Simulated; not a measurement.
Values are calculated unless marked as measured or tabulated.
At, configuration [Hg] 6p5. Code: a radial shooting solver on a logarithmic mesh with Libxc functionals. Model: Dirac Kohn-Sham, PBE, spin-unpolarised, spherical densities, point nucleus; open shells fill j = l - 1/2 first.

Unscreened Slater integrals over Kohn-Sham orbitals (cm^-1). Large and small components are both included.

F0(6p3/2,6p3/2): 71740
F2(6p3/2,6p3/2): 38121
F0(6p3/2,6p1/2): 76762
G2(6p3/2,6p1/2): 39236
F0(6p3/2,6s1/2): 82188
G1(6p3/2,6s1/2): 46278
F0(6p3/2,5d5/2): 90289
F2(6p3/2,5d5/2): 26014
G1(6p3/2,5d5/2): 8472.7
G3(6p3/2,5d5/2): 7491.7
F0(6p1/2,6p1/2): 83273
F0(6p1/2,6s1/2): 90665
G1(6p1/2,6s1/2): 59799
F0(6p1/2,5d5/2): 102700
G3(6p1/2,5d5/2): 12360
F0(6s1/2,6s1/2): 100850
F0(6s1/2,5d5/2): 119790
G2(6s1/2,5d5/2): 23809
F0(5d5/2,5d5/2): 173540
F2(5d5/2,5d5/2): 91261
F4(5d5/2,5d5/2): 61362

The run behind this took 0.17 s of wall time on one thread (processor not recorded).
